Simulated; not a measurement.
Reactions of C$_{2}$H$_{5}$GeSb, SMILES `C#[C][GeH2][SbH2]`.

Isolated molecules relaxed with PBE0-D4/def2-TZVP; ΔE leaves out vibrations. CCSD(T)/CBS adds triple-zeta CCSD(T) − MP2 to the extrapolated MP2 energy (def2 sets, frozen cores). This one scheme is used for every species. Functionals use def2-TZVPP. Elements past krypton have def2 core potentials. For Ge, Sb outer-core shells are correlated without core-valence functions, which leaves a few kJ/mol of doubt a bond. Scalar relativity is left out up to krypton. Each species was taken in one conformer, which may not be the lowest.

| reaction | HF/CBS(def2) (kJ/mol) | ωB97M-V (kJ/mol) | B2PLYP (kJ/mol) | CCSD(T)/CBS(def2) (kJ/mol) |
| --- | --- | --- | --- | --- |
| `C#[C][GeH2][SbH2]` + `C=C=N` → `C=C=[N][SbH2]` + `C#[C][GeH3]` | 34 | 47 | 42 | 47 |
| `C#[C][GeH2][SbH2]` + `COCF` → `C#[C][GeH2][F]` + `CO[CH2][SbH2]` | -18 | -12 | -16 | -16 |
| `C#[C][GeH2][SbH2]` + `[OH][SbH2]` → `C#C[O][SbH2]` + `[GeH3][SbH2]` | 81 | 82 | 84 | 98 |
| `C#[C][GeH2][SbH2]` + `CC[SiH2]O` → `C#[C][GeH2][OH]` + `CC[SiH2][SbH2]` | 91 | 87 | 88 | 85 |
| `C#[C][GeH2][SbH2]` + silanol → `[OH][SbH2]` + `C#[C][GeH2][SiH3]` | 138 | 127 | 127 | 126 |
| `C#[C][GeH2][SbH2]` + acetylene → `C#[C][GeH2][C]#C` + stibine | 25 | 35 | 34 | 39 |
| `C#[C][GeH2][SbH2]` + `CC(=N)O` → `C/C(O)=[N]\[SbH2]` + `C#[C][GeH3]` | 76 | 73 | 72 | 72 |
| `C#[C][GeH2][SbH2]` + `N[SiH2]F` → `N[SiH2][SbH2]` + `C#[C][GeH2][F]` | 123 | 123 | 125 | 126 |
| `C#[C][GeH2][SbH2]` + `C#C[SiH2]CC` → `C#[C][GeH2][C]#C` + `CC[SiH2][SbH2]` | 45 | 44 | 45 | 41 |
| `C#[C][GeH2][SbH2]` + `N[SiH3]` → `[SiH3][NH][SbH2]` + `C#[C][GeH3]` | 54 | 62 | 63 | 62 |

Largest T1 diagnostic: 0.015, for `C=C=[N][SbH2]`.

Wall-clock times of runs on species here (4 to 13 atoms): PBE0-D4/def2-TZVPP single point (25 runs), 0.35 to 4.1 s each; wB97M-V/def2-TZVPP single point (25 runs), 1.1 to 18 s each; PBE0-D4/def2-TZVP relaxation (25 runs), 1.9 to 78 s each; PBE0-D4/def2-TZVP vibrational analysis (21 runs), 3.5 s to 7.9 min each. They ran on 2 to 4 threads of various AMD EPYC, Arm Neoverse and Intel Xeon processors (where recorded). Some hosts were shared with other jobs. The program was a development build.
